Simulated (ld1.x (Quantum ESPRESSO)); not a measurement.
## How hard is this scandium TM semilocal potential?

- Element: Sc (Z = 21)
- Generator: ld1.x (Quantum ESPRESSO) 7.5
- Type: norm-conserving Troullier–Martins (semilocal form)
- Functional: BP86
- Relativity: scalar-relativistic
- Frozen core: [Ne] 3s2
- Valence charge: 9
- Reference configuration: 3p6 3d1 4s1.5 4p0.5
- Partial waves: 4s (bound): rc 3.05 bohr; 3d (bound): rc 1.55 bohr; 3p (bound): rc 1.90 bohr
- Local potential: the p channel
- Core correction: none

Occupied shells without a wave of their own: 4p. They enter only through the test configuration that unscreens the potential.

The pseudo-atom Hamiltonian at the reference potential is diagonalised in spherical Bessel functions j_l(qr) that vanish at 20 bohr, with q² up to the cutoff. All-electron valence levels (Ry): 4s -0.3436, 3d -0.2892, 3p -2.5246, 4p -0.1369.

Problem. How do the lowest levels (Ry) of each channel move with the cutoff, and are there ghosts?

Solution.

```csv
cutoff (Ry),s #1,d #1,p #1,p #2,Σ f·Δε (mRy)
8,-0.3423,0.0020,-1.6849,-0.0881,5356.1
12,-0.3434,-0.0065,-2.1264,-0.1118,2685.3
21,-0.3436,-0.0376,-2.4693,-0.1328,586.0
30,-0.3436,-0.0920,-2.5209,-0.1369,220.0
45,-0.3436,-0.2182,-2.5243,-0.1374,72.8
55,-0.3436,-0.2666,-2.5244,-0.1374,23.7
80,-0.3436,-0.2884,-2.5246,-0.1374,0.7
100,-0.3436,-0.2891,-2.5246,-0.1374,0.1
400,-0.3436,-0.2892,-2.5246,-0.1374,0.0
```

Result: no extra level below or beside the all-electron valence levels (s, d, p tested); the semilocal form is local in each channel, so this says nothing of the separable form that plane-wave codes build from it; 10 mRy is reached at 70 Ry and 1 mRy at 80 Ry.

Cost: the run behind this took 10 s of wall time on one thread (processor not recorded).
